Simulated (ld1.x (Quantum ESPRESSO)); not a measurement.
**Pseudopotential generation for phosphorus: ultrasoft, PBEsol, non-relativistic.**

ld1.x (Quantum ESPRESSO) 7.5 input, shortened:

```
&input
   title='P', zed=15., rel=0, dft='PBESOL', iswitch=3,
   config='[Ne] 3s2 3p2'
 /
 &inputp
   pseudotype=3, tm=.true., lloc=-1, rcloc=1.70,
   nlcc=.true., new_core_ps=.true., rcore=1.50,
   which_augfun='PSQ', rmatch_augfun=1.75
 /
4
3S  1  0   2.00   0.00  1.75  1.90  0.0
3S  1  0   0.00  -0.45  1.75  1.90  0.0
3P  2  1   2.00   0.00  1.75  1.90  0.0
3P  2  1   0.00   3.20  1.75  1.90  0.0
 &test
   configts(1)='3s2 3p2'
 /
```

Results:

```
Cutoffs needed                            : 12 Ry and 21 Ry (the cutoffs (Ry, on a coarse ladder) from which the occupation-weighted sum of valence levels, in a spherical-Bessel basis at the reference potential, stays within 10 and 1 mRy of its value at 400 Ry)
Ghost test                                : no extra level below or beside the all-electron valence levels (s, p, d, f tested) (spherical-Bessel basis up to 400 Ry, 20 bohr box)
Configuration tests                       : test run stopped at test 3 of 7 (negative rho)
Lowest eigenvalue of the overlap operator : 0.42 (s channel)
Density cutoff estimated by the generator : 103 Ry
```

Generation and tests took about 0.65 s on one core of a shared server CPU.
